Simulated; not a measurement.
`N[SiH](Cl)O[SiH3]` + H–F → `N[SiH](F)Cl` + `O[SiH3]` at 600 K and 1 bar (ligand exchange at the Si–O bond).

Computed with an electronic-structure code on PBE0-D4/def2-TZVP structures; ΔE is electronic, products minus reactants. CBS: MP2 limit from def2 TZ/QZ plus the TZ coupled-cluster correction, frozen cores. This one scheme is used for every species. Each species was taken in one conformer, which may not be the lowest.

```csv
species,CCSD(T)/CBS energy (Eh),H − E (kJ/mol),S (J/(mol·K))
`N[SiH](Cl)O[SiH3]`,-1171.60384,248.0,498.5
H–F,-100.39570,42.3,194.0
`N[SiH](F)Cl`,-905.31614,152.3,387.3
`O[SiH3]`,-366.69042,135.7,307.9
```

H − E and S are ideal-gas, rigid-rotor, harmonic terms from PBE0-D4/def2-TZVP, for one conformer and one mirror image of each species. 1 Eh = 2625.50 kJ/mol, R = 8.31446 J/(mol·K).

Question: By hand: ΔE, ΔH, ΔS and ΔG.

Answer: ΔE = (-905.31614) + (-366.69042) − (-1171.60384) − (-100.39570) = -0.00702 Eh = -18.4 kJ/mol. Δ(H − E) = 152.3 + 135.7 − 248.0 − 42.3 = -2.3, so ΔH = -20.7 kJ/mol. ΔS = 387.3 + 307.9 − 498.5 − 194.0 = 2.7 J/(mol·K). ΔG = -20.7 − 600 × (2.7)/1000 = -22.3 kJ/mol.

Question: By hand: the equilibrium constant, and the temperature at which ΔG would vanish if ΔH and ΔS stayed fixed.

Answer: log₁₀ K = −ΔG/(RT ln 10) = 1.9. ΔH and −TΔS have one sign here, so there is no such temperature. One of them is within its doubt of zero, so this could turn.

The number of gas molecules stays the same, so ΔS is small and ΔH decides. A doubt of 5 kJ/mol in ΔE shifts log₁₀ K by 0.4 here. Other conformers and mirror images would add mixing entropy, several J/(mol·K) or more a flexible species. Modes under 60 cm⁻¹, often nearly free rotors, make the harmonic entropy too high. These are equilibria of isolated gas molecules and say nothing of rates. Largest T1 diagnostic: 0.011 (customary marks: 0.02 for closed shells, 0.045 for open ones).

Wall times of runs on species here (2 to 11 atoms): PBE0-D4/def2-TZVP relaxation (4 runs), 0.76 to 86 s each on 2 threads, plus one NVIDIA H100 GPU for one of the runs; PBE0-D4/def2-TZVP vibrational analysis (4 runs), 1.2 s to 2.3 min each on 2 threads, plus one NVIDIA H100 GPU for one of the runs. The processor was AMD EPYC 7R13 (where recorded). Some hosts and some GPUs were shared, so the times are rough. The program was a development build.
